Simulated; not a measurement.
Input (B3LYP-D3(BJ)/def2-TZVP):

Input:
```yaml
crystal:
  periodic: [false, false, false]
  atoms:
    - {symbol: Cu, position_ang: [-0.01999487, 0.01018544, -0.01108618]}
    - {symbol: Br, position_ang: [-0.18863276, 1.73437729, -1.38553760]}
    - {symbol: Br, position_ang: [0.14834475, -1.71408115, 1.36351724]}
basis:
  gaussian:
    orbitals: def2-TZVP
hamiltonian:
  xc: b3lyp
  dispersion: d3bj
magnetization: {spin_polarized: true, initial_magnetization: 1}
relax: {f_tol: 0.002, max_steps: 150}
```

Output:

```
Functional definition: B3LYP
integrals: 0.10 GiB planned
1172 factors; integrals over basis functions are off by at most 1.7e-4 eV
mean field: 1.56 GiB planned
mean field evaluation 1: about -184736.1395 eV, gradient 3.3e1 eV
mean field evaluation 2: about -184678.9967 eV, gradient 1.8e2 eV
mean field evaluation 4: about -184738.2514 eV, gradient 8.9e0 eV
mean field evaluation 8: about -184738.4275 eV, gradient 3.6e-1 eV
mean field evaluation 16: about -184738.5023 eV, gradient 1.7e-4 eV
mean field evaluation 32: about -184738.5023 eV, gradient 6.4e-6 eV
mean field evaluation 64: about -184738.5023 eV, gradient 3.7e-5 eV
mean field -184738.50230575 eV, -6789.0147394820 hartree, gradient 6.4e-6 eV, S^2 0.754569; 6 other end points of the search recorded, 0 dependent functions left out
the calculation of the forces begins
reference -184738.50253428 eV, -6789.0147478803 hartree; 50, 49 occupied and 91, 92 virtual orbitals, 1172 factors
relax step   1: F+E_penalty+E_count = -184738.66134687 eV  Δ(F+E_penalty+E_count) = +0.000e0 eV  max|allowed force component| = 1.212e-1 eV/Å  Δτ_max = 0.0000 Å  (378 SCF iters, accepted)
these checks for a lower state are left out or cut short: starts, cluster_reference, orbital_swaps, neighbouring_geometries, increment
integrals: 0.10 GiB planned
1172 factors; integrals over basis functions are off by at most 1.7e-4 eV
mean field: 1.56 GiB planned
mean field evaluation 96: about -184738.5046 eV, gradient 2.3e-5 eV
mean field -184738.50464161 eV, -6789.0148253234 hartree, gradient 5.9e-6 eV, S^2 0.754564; 0 other end points of the search recorded, 0 dependent functions left out
the calculation of the forces begins
reference -184738.50487040 eV, -6789.0148337310 hartree; 50, 49 occupied and 91, 92 virtual orbitals, 1172 factors
relax step   2: F+E_penalty+E_count = -184738.66313651 eV  Δ(F+E_penalty+E_count) = -1.790e-3 eV  max|allowed force component| = 3.534e-2 eV/Å  Δτ_max = 0.0090 Å  (254 SCF iters, accepted)
these checks for a lower state are left out or cut short: starts, cluster_reference, orbital_swaps, neighbouring_geometries, increment
integrals: 0.10 GiB planned
1172 factors; integrals over basis functions are off by at most 1.7e-4 eV
mean field: 1.56 GiB planned
mean field evaluation 128: about -184738.5050 eV, gradient 3.4e-6 eV
mean field -184738.50503851 eV, -6789.0148399090 hartree, gradient 3.4e-6 eV, S^2 0.754562; 0 other end points of the search recorded, 0 dependent functions left out
the calculation of the forces begins
reference -184738.50526739 eV, -6789.0148483204 hartree; 50, 49 occupied and 91, 92 virtual orbitals, 1172 factors
relax step   3: F+E_penalty+E_count = -184738.66330799 eV  Δ(F+E_penalty+E_count) = -1.715e-4 eV  max|allowed force component| = 6.687e-4 eV/Å  Δτ_max = 0.0038 Å  (247 SCF iters, accepted)
integrals: 0.10 GiB planned
1172 factors; integrals over basis functions are off by at most 1.7e-4 eV
mean field: 1.56 GiB planned
mean field evaluation 160: about -184738.5050 eV, gradient 1.5e-8 eV
mean field evaluation 192: about -184737.8398 eV, gradient 1.4e1 eV
mean field evaluation 224: about -184738.5050 eV, gradient 1.2e-3 eV
mean field -184738.50503851 eV, -6789.0148399090 hartree, gradient 3.4e-6 eV, S^2 0.754562; 7 other end points of the search recorded, 0 dependent functions left out
the calculation of the forces begins
reference -184738.50526739 eV, -6789.0148483204 hartree; 50, 49 occupied and 91, 92 virtual orbitals, 1172 factors
Total energy: -184738.66353688 eV, -6789.0206646168 hartree
Atom 0 at    -0.020024     0.010155    -0.011052 Å, force    -0.000042    -0.000009     0.000020 eV/Å
Atom 1 at    -0.189589     1.744325    -1.393473 Å, force    -0.000044     0.000669    -0.000540 eV/Å
Atom 2 at     0.149330    -1.723998     1.371418 Å, force     0.000086    -0.000659     0.000519 eV/Å
Dipole moment:     0.000042    -0.000003    -0.000010 e Å
```

The spin state was set by rule; other spins were not relaxed.
